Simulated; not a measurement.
Correlation energies from several functionals, in hartree. Species: Am2+ [Rn] 5f7; Si7+ [He] 2s2 2p3; Fe3+ [Ar] 3d5; Os3+ [Xe] 4f14 5d5; No2+ [Rn] 5f14. Calculated with a radial shooting solver on a logarithmic mesh with Libxc functionals: non-relativistic Kohn-Sham, r2SCAN, spin-polarised, spherical densities, point nucleus; meta-GGA in the generalised Kohn-Sham scheme. Every spin shell is full or empty, so the densities are truly spherical. Functionals are evaluated on that one density, not self-consistently.

functional     Am2+      Si7+      Fe3+     Os3+     No2+
PW92        -9.9569  -0.58257   -2.0240  -7.6555  -10.914
VWN5        -9.9965  -0.58574   -2.0343  -7.6880  -10.956
PZ          -9.9605  -0.57183   -2.0119  -7.6549  -10.927
Wigner      -4.9723  -0.28858   -1.1365  -3.8669  -5.4576
Chachiyo    -9.8467  -0.56409   -1.9849  -7.5674  -10.804
PBE         -5.9427  -0.21068   -1.0283  -4.4748  -6.5866
PW91        -6.3651  -0.24514   -1.1245  -4.8077  -7.0425
OP (B88)    -5.0371  -0.25329   -1.0204  -3.8819  -5.5391
TPSS        -5.9396  -0.21628   -1.0324  -4.4704  -6.5829
revTPSS     -5.9834  -0.22229   -1.0491  -4.5058  -6.6275
SCAN        -5.9901  -0.21438   -1.0186  -4.5027  -6.6421
r2SCAN      -6.0008  -0.21617   -1.0258  -4.5167  -6.6455
B95         -7.4238  -0.27063   -1.2274  -5.5520  -8.2396
Tao-Mo      -5.8279  -0.18416  -0.97106  -4.3714  -6.4698

Timing: 5 timed runs behind this took 0.13 to 0.42 s of wall time each (median 0.36 s), on one thread (processor not recorded).
